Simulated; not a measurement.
Compare A (`[F][Al]1[NH]C[S]1`) with its isomer B (`F[CH]1[NH][Al]1[SH]`).

Gas-phase electronic energies from the program, PBE0-D4/def2-TZVP geometries. CCSD(T)/CBS adds triple-zeta CCSD(T) − MP2 to the extrapolated MP2 energy (def2 sets, frozen cores). Functionals use def2-TZVPP. Each species was taken in one conformer, which may not be the lowest.

Which is lower in electronic energy at CCSD(T)/CBS, and by how much? (Best estimate.)

The program gave: A, by 341.6 kJ/mol.

Give E(B) − E(A) in kJ/mol with r2SCAN-D4, PBE0-D4, CCSD/def2-TZVPP, LDA (SPW92), HF/def2-TZVPP, ωB97M-V, BLYP-D4. (An estimate is asked.)

The calculation gave: r2SCAN-D4 324.5, PBE0-D4 325.7, CCSD/def2-TZVPP 340.3, LDA (SPW92) 308.3, HF/def2-TZVPP 350.0, ωB97M-V 330.5, BLYP-D4 312.0. None reverses the order clearly.

Does the order hold for the free energy at 298.15 K (harmonic terms from PBE0-D4)? (Estimate.)

The program gave: Yes: G(B) − G(A) = +326.8 kJ/mol, for one conformer each.

Largest T1 diagnostic: 0.014.

From BLYP to BHLYP (50 % exact exchange), in def2-TZVPP and without D4, E(B) − E(A) moves by +34.0 kJ/mol. The D4 term adds +5.0 kJ/mol with B3LYP and +2.3 kJ/mol with PBE0; it sums over pairs of atoms, weighted by their polarisabilities, and B3LYP, whose exchange is more repulsive, gets the larger term.

B3LYP here is the variant with VWN-RPA as its local correlation; programs differ in this.

Wall times of runs on species here (8 atoms): BLYP-D4/def2-TZVPP single point (2 runs), 2.5 to 2.8 s each; r2SCAN-D4/def2-TZVPP single point (2 runs), 5.5 to 6.5 s each; PBE0-D4/def2-TZVP relaxation (2 runs), 37 to 48 s each; PBE0-D4/def2-TZVP vibrational analysis (2 runs), 2.4 to 2.7 min each. They ran on 2 threads of AMD EPYC 7B13 or Arm Neoverse V2. The hosts were shared with other jobs. The program was a development build.
